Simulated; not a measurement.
C9H28Si13, a nanocrystal cut from zinc blende SiC (hydrogen-capped). Total charge 0; triplet. Geometry PBE-D4/def2-SVP, that of the neutral singlet.

Cartesian coordinates in Å:
```
Si -1.869 0.455 -2.741
Si -2.483 2.230 -0.262
Si 1.075 0.038 -3.685
Si -0.498 -2.313 -2.369
Si -1.095 -0.529 0.108
Si 0.260 -3.303 0.480
Si 1.834 -0.950 -0.818
Si -0.353 -1.526 2.959
Si 0.462 1.819 -1.189
Si -0.160 3.610 1.297
Si 1.220 0.828 1.662
Si -1.725 1.240 2.588
Si 2.598 -1.953 2.043
C -0.628 -0.778 -3.481
C -1.253 0.998 -1.026
C -1.849 2.756 1.450
C 1.661 0.561 -1.957
C 0.125 -1.783 -0.653
C -0.491 0.003 1.838
C 0.880 -2.748 2.188
C 2.425 -0.437 0.914
C 1.043 2.351 0.540
H -2.004 1.662 -3.635
H -3.228 -0.189 -2.613
H -3.840 1.583 -0.138
H -2.618 3.434 -1.163
H 0.976 1.240 -4.592
H 2.053 -0.932 -4.300
H -1.846 -2.976 -2.238
H 0.460 -3.314 -2.967
H -2.450 -1.182 0.241
H -1.090 -3.965 0.606
H 1.216 -4.301 -0.125
H 2.810 -1.933 -1.419
H -1.707 -2.175 3.104
H 0.115 -1.106 4.331
H 0.350 3.029 -2.085
H -0.266 4.830 0.415
H 0.330 4.054 2.653
H 1.710 1.254 3.026
H -3.076 0.586 2.733
H -1.254 1.653 3.961
H 3.583 -2.934 1.456
H 3.103 -1.540 3.403
H -1.000 -1.097 -4.480
H -2.579 3.471 1.892
H 2.661 1.044 -2.052
H 0.948 -3.643 2.847
H 3.423 0.047 0.814
H 2.043 2.831 0.440
```

Single mean-field runs in def2-TZVP are fitted with def2-universal-jkfit. At PBE-D4/def2-TZVP the gap within one spin of the charge 0 triplet nearly closes, so an electron or hole may be smeared out by delocalisation error. At PBE0-D4/def2-TZVP a singlet of charge 0 lies 5.55 eV below the triplet at the same geometry.

Q: Estimate the α-spin orbital energies around the gap (eV) with PBE-D4/def2-TZVP, PBE0-D4/def2-TZVP.

A: 
| orbital | PBE-D4/def2-TZVP | PBE0-D4/def2-TZVP |
| --- | --- | --- |
| HOMO−5 | -7.10 | -8.27 |
| HOMO−4 | -7.06 | -8.25 |
| HOMO−3 | -6.98 | -8.13 |
| HOMO−2 | -6.89 | -8.05 |
| HOMO−1 | -6.73 | -7.86 |
| HOMO | -2.01 | -2.22 |
| LUMO | -1.78 | -1.00 |
| LUMO+1 | -1.77 | -0.99 |
| LUMO+2 | -0.82 | -0.09 |
| LUMO+3 | -0.81 | -0.07 |
| LUMO+4 | -0.53 | 0.31 |
| LUMO+5 | -0.49 | 0.33 |
| β HOMO | -6.67 | -7.77 |
| β LUMO | -6.68 | -6.65 |

Wall-clock times with 50 atoms in the input: PBE-D4/def2-TZVP single point, 48 s; PBE0-D4/def2-TZVP single point, 74 s. They ran on one NVIDIA H100 GPU, with 2 threads of AMD EPYC 7R13. Launch command: `dft run in.yaml --threads 2 --pin off --events-out ev --progress --plain --max-ram 32768MiB --backend cuda --devices 0, --max-vram 18GiB`. This isn't a like-for-like benchmark. The hosts and some GPUs were shared, and the program was a development build.
